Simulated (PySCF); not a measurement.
**Nd(CH3)3 at several levels of theory**

Computed with PySCF 2.14.0 (density fitting, no spin-orbit coupling) at the geometry relaxed with PBE0:

```xyz
13
Nd(CH3)3 (singlet in the valence; each metal's 4f electrons, 3 of them, lie in its core potential, out of spins and levels)
Nd    0.0000    0.0000   -0.9030
C     2.2312    0.0030    0.0309
H     3.0306    0.2652   -0.6906
H     2.3052    0.7355    0.8580
H     2.4963   -0.9851    0.4549
C    -1.1182    1.9308    0.0309
H    -1.7450    2.4919   -0.6906
H    -1.7896    1.6286    0.8580
H    -0.3950    2.6544    0.4549
C    -1.1130   -1.9338    0.0309
H    -1.2856   -2.7571   -0.6906
H    -0.5156   -2.3641    0.8580
H    -2.1012   -1.6693    0.4549
```

```tsv
level	basis	state	HOMO (eV)	gap (eV)	charge on Nd1 (e)	population of f-type functions on Nd1 (polarisation alone where 4f lies in the core)	dipole about the centre of mass (D)	largest force component (eV/Å)
PBE0	Nd lcecp-1-SVP with ECP49, C def2-SVP, H def2-SVP	singlet	-6.13	4.60	1.06	0.04	4.59	0.01
PBE	the same	singlet	-4.92	2.76	0.87	0.03	4.10	0.22
```

In the lcecp rows the 4f levels are missing from HOMO and gap, and the state counts the valence alone.

Charges are Mulliken's, which hang on the basis. The relaxation used the grid (50, 194), these runs (75, 302) or, all-electron (x2c bases, spin-free X2C Hamiltonian), (99, 590).

Question: What does revPBE with Nd lcecp-1-SVP with ECP49, C def2-SVP, H def2-SVP give here?

Answer: state singlet, HOMO (eV) -4.88, gap (eV) 2.79, charge on Nd1 (e) 0.92, population of f-type functions on Nd1 (polarisation alone where 4f lies in the core) 0.03, dipole about the centre of mass (D) 4.18, largest force component (eV/Å) 0.30. Time: 10 s on 2 threads of Intel(R) Xeon(R) Platinum 8488C (Sapphire Rapids), on a shared host, from an already converged density.

In the first row's basis the gap widens with exact exchange: 2.8 eV for PBE, revPBE (none); 4.6 eV for PBE0 (a fixed share).

An lcecp potential fixes the number of 4f electrons, so in runs with it no electron can move into or out of that shell.
